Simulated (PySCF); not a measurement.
BF₂H. Atoms are numbered in the order given.

```xyz
4

B      0.0000     0.0000    -0.4590
H      0.0000     0.0000    -1.6458
F      0.0000     1.1300     0.2189
F      0.0000    -1.1300     0.2189
```

Coordinates come from a B3LYP-D3(BJ)/def2-TZVP optimisation.

Level of theory: PBE/def2-TZVPD (PySCF).

Mulliken values depend strongly on the basis, most of all with diffuse functions as here. ESP charges are fitted to the potential on shells at 1.4 to 2.0 van der Waals radii. Atomic charges (e):

| atom | IAO | ESP fit | Mulliken | meta-Löwdin |
|---|---|---|---|---|
| B1 | 0.59 | 0.60 | 0.40 | 0.53 |
| H2 | -0.02 | -0.12 | 0.02 | -0.01 |
| F3 | -0.29 | -0.24 | -0.21 | -0.26 |
| F4 | -0.29 | -0.24 | -0.21 | -0.26 |
